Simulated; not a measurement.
This geometry of CH₅BOS (9 atoms, charge 0, multiplicity 1) is a first-order saddle point.

Computed with RKS r2SCANh-D4/def2-SVP.

```xyz
9
Properties=species:S:1:pos:R:3
B -1.074 -0.731 0.518
O -0.360 0.312 -0.274
C 1.037 0.285 -0.590
S -2.015 0.182 1.640
H -0.887 1.000 0.497
H -0.845 -1.875 0.239
H 1.258 -0.671 -1.078
H 1.637 0.386 0.325
H 1.249 1.111 -1.277
```

**Question.** Which two structures does it join? (They come from a converged band through this point; their orientation in space is the band's.)

**Answer.** Bonds broken: S4–H5. Bonds formed: O2–H5.

First end point:

```xyz
9
Properties=species:S:1:pos:R:3
B -0.852 -0.472 0.397
O 0.059 0.454 0.046
C 1.232 0.136 -0.671
S -2.329 0.009 1.316
H -2.029 1.324 1.378
H -0.724 -1.640 0.117
H 1.272 -0.934 -0.927
H 2.110 0.394 -0.062
H 1.262 0.729 -1.595
```

Last end point:

```xyz
9
Properties=species:S:1:pos:R:3
B -1.138 -0.740 0.606
O -0.382 0.379 -0.244
C 1.019 0.289 -0.569
S -2.158 -0.089 1.772
H -0.642 1.198 0.230
H -0.759 -1.801 0.179
H 1.164 -0.687 -1.041
H 1.628 0.362 0.342
H 1.267 1.088 -1.275
```

**Question.** How far does it lie above each of them?

**Answer.** 1.83 eV above the first and 0.19 eV above the second. This is the barrier of this one path; another mechanism may lie lower. The orbitals stay closed-shell, which can raise the energy where a bond breaks towards radicals; this wasn't checked here.

The run took 3.8 min on 2 threads of Arm Neoverse V1, on a shared host, peak memory 0.19 GiB.
